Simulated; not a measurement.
Two members of one family (Oligo(thienothiophene), CF3 ends), computed with an electronic-structure code in the gas phase. The two geometries come from different levels. Binding counts from free atoms in the multiplicity of their measured ground term, without zero-point energy. The structures are stationary points that may keep the symmetry of their start.

First: FC(F)(F)c1cc2sc(-c3cc4sc(-c5cc6sc(-c7cc8sc(C(F)(F)F)cc8s7)cc6s5)cc4s3)cc2s1 (singlet, charge 0, PBE-D4/def2-SVP geometry).

Cartesian coordinates in Å:
```
F 5.202 -12.052 -2.976
C 4.412 -11.472 -3.914
F 3.378 -12.309 -4.154
F 5.153 -11.390 -5.046
C 3.912 -10.131 -3.474
C 2.592 -9.777 -3.252
C 2.495 -8.426 -2.828
S 1.192 -7.357 -2.396
C 2.325 -6.043 -2.061
C 1.835 -4.758 -1.620
C 2.491 -3.528 -1.679
C 1.695 -2.488 -1.141
S 1.892 -0.772 -0.929
C 0.283 -0.630 -0.209
C -0.211 0.652 0.227
C -1.493 0.963 0.692
C -1.607 2.329 1.033
S -2.883 3.341 1.650
C -1.827 4.760 1.628
C -2.336 6.038 2.061
C -3.634 6.363 2.458
C -3.742 7.730 2.818
S -5.036 8.751 3.375
C -3.951 10.128 3.436
C -4.453 11.458 3.906
F -5.553 11.853 3.218
F -4.803 11.438 5.217
F -3.501 12.407 3.752
C -2.655 9.827 3.049
C -2.540 8.457 2.697
S -1.250 7.432 2.138
C -0.546 4.450 1.168
C -0.427 3.081 0.835
S 0.849 2.067 0.224
C -0.370 -1.865 -0.145
C 0.428 -2.905 -0.675
S 0.232 -4.621 -0.886
C 3.649 -6.419 -2.291
C 3.737 -7.765 -2.729
S 5.045 -8.826 -3.169
H 1.756 -10.471 -3.395
H 3.488 -3.398 -2.120
H -2.302 0.225 0.763
H -4.456 5.635 2.478
H -1.849 10.570 3.030
H 0.256 5.195 1.076
H -1.374 -1.995 0.277
H 4.502 -5.752 -2.116
```

```tsv
level	HOMO (eV)	LUMO (eV)	gap (eV)	binding per atom (eV)
PBE-D4/def2-SVP	-4.82	-3.18	1.64	5.60
PBE0-D4/def2-SVP	-5.62	-2.76	2.86	5.40
```

Second: C38H12F6S12 (singlet, charge 0, r2SCAN-D4/def2-SVP geometry).

Cartesian coordinates in Å:
```
F -7.170 6.962 -16.681
C -5.855 7.165 -16.480
F -5.190 6.592 -17.497
F -5.656 8.493 -16.563
C -5.397 6.605 -15.177
C -4.349 5.730 -14.986
C -4.193 5.427 -13.612
S -3.121 4.426 -12.687
C -3.923 4.885 -11.186
C -3.463 4.339 -9.938
C -2.399 3.472 -9.715
C -2.262 3.153 -8.349
S -1.183 2.159 -7.423
C -2.010 2.584 -5.925
C -1.554 2.035 -4.679
C -0.423 1.262 -4.435
C -0.315 0.910 -3.074
S 0.816 -0.005 -2.130
C -0.110 0.286 -0.658
C 0.338 -0.261 0.591
C 1.512 -0.958 0.862
C 1.590 -1.340 2.218
S 2.743 -2.203 3.186
C 1.738 -2.019 4.622
C 2.168 -2.571 5.877
C 3.361 -3.224 6.175
C 3.409 -3.626 7.526
S 4.566 -4.451 8.519
C 3.503 -4.351 9.919
C 3.898 -4.899 11.192
C 3.248 -4.747 12.412
C 3.921 -5.433 13.445
S 3.649 -5.647 15.145
C 5.090 -6.626 15.272
C 5.503 -7.177 16.594
F 4.514 -7.880 17.178
F 5.845 -6.209 17.465
F 6.562 -7.990 16.455
C 5.755 -6.788 14.075
C 5.084 -6.104 13.033
S 5.343 -5.895 11.332
C 2.310 -3.699 9.619
C 2.267 -3.290 8.273
S 1.108 -2.464 7.281
C 0.566 -1.320 4.349
C 0.489 -0.940 2.995
S -0.667 -0.081 2.030
C -1.243 1.057 -0.903
C -1.353 1.405 -2.265
S -2.485 2.318 -3.208
C -3.075 3.452 -6.147
C -3.212 3.768 -7.515
S -4.292 4.759 -8.441
C -4.973 5.770 -11.404
C -5.118 6.074 -12.777
S -6.198 7.070 -13.696
H -3.744 5.339 -15.805
H -1.759 3.095 -10.517
H 0.286 0.983 -5.217
H 2.266 -1.169 0.103
H 4.150 -3.388 5.440
H 2.341 -4.154 12.535
H 6.671 -7.371 13.979
H 1.514 -3.547 10.349
H -0.187 -1.102 5.109
H -1.945 1.350 -0.120
H -3.708 3.836 -5.346
H -5.593 6.169 -10.600
```

Question: Estimate the same table for the second.

Answer: 
```
           level  HOMO (eV)  LUMO (eV)  gap (eV)  binding per atom (eV)
 PBE-D4/def2-SVP      -4.61      -3.19      1.42                   5.65
PBE0-D4/def2-SVP      -5.36      -2.79      2.57                   5.46
```

Timing: 13 timed runs behind this (inputs of 48 to 68 atoms) took 3.8 to 46 s of wall time each (median 11 s), on one NVIDIA H100 GPU, with 2 to 11 threads of AMD EPYC 7R13. Of these: PBE-D4/def2-SVP single point (5 runs, 48 to 68 atoms), 3.8 to 11 s each on one NVIDIA H100 GPU, with 2 to 11 threads; PBE0-D4/def2-SVP single point (5 runs, 48 to 68 atoms), 9.5 to 17 s each on one NVIDIA H100 GPU, with 2 to 11 threads; r2SCAN-D4/def2-SVP relaxation (68 atoms), 26 s on one NVIDIA H100 GPU, with 11 threads; PBE-D4/def2-SVP relaxation (48 atoms), 46 s on one NVIDIA H100 GPU, with 2 threads. Launch command of the longest: `dft run in.yaml --threads 2 --pin off --events-out ev --progress --plain --max-ram 20480MiB --backend cuda --devices 0, --max-vram 18GiB`. Each time covers all that its run computed. The hosts and some GPUs were shared with other jobs. The program was a development build.
